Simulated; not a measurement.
Species: 2,3,3,3-tetrafluoropropene, C$_{3}$H$_{2}$F$_{4}$, charge 0, multiplicity 1. SMILES: C=C(F)C(F)(F)F
Coordinates optimised at B3LYP-D3(BJ)/def2-TZVP:
```xyz
9

C      1.8358     0.7748    -0.3567
C      0.8867    -0.1272    -0.2203
F      1.1013    -1.4392    -0.3963
C     -0.5516     0.1397     0.1428
F     -0.7729     1.4505     0.3203
F     -0.8889    -0.4962     1.2785
F     -1.3818    -0.2951    -0.8212
H      1.6153     1.8191    -0.2050
H      2.8402     0.4775    -0.6210
```

PBE beside other levels, property by property. Cores are frozen in the correlated levels unless marked. Open shells are spin-unrestricted. Spin-orbit coupling is left out. Non-relativistic. CBS marks a two-point X^-3 extrapolation of the correlation energy; Hartree-Fock from the larger set. [CCSD(T)-MP2]/basis is that difference in the basis named. Atomisation energies are electronic, to ground-state atoms; the column to compare with has the core term from cc-pwCVTZ added, other frozen-core levels have none. Vertical energies are electronic, to the SCF solution reached for that spin. The coupled-cluster column is a level with limits of its own: (a) RI-MP2/CBS(aug-cc-pVTZ,aug-cc-pVQZ)+[CCSD(T)-MP2]/aug-cc-pVTZ; (b) CCSD(T)/CBS(aug-cc-pVTZ,aug-cc-pVQZ).

```csv
property,SVWN5/def2-TZVPD,r2SCAN-D4/def2-TZVPD (unnamed code + dftd4),CCSD(T)/aug-cc-pVDZ,coupled cluster
vertical ionisation energy to the doublet (eV),11.25,10.93,11.23,11.45 (a)
vertical triplet-singlet gap (eV),4.69,4.17,4.64,4.67 (a)
atomisation energy (kcal/mol),1099.5,917.2,843.6,913.3 (b)
```

### Question
What does PBE/def2-TZVPD give for each property, and on which side of coupled cluster does it fall?

### Answer

- vertical ionisation energy to the doublet: PBE lies 0.53 eV below coupled cluster; PBE gives 10.92 eV.
- vertical triplet-singlet gap: PBE lies 0.25 eV below coupled cluster; PBE gives 4.42 eV.
- atomisation energy: PBE lies 36.2 kcal/mol above coupled cluster; PBE gives 949.5 kcal/mol.
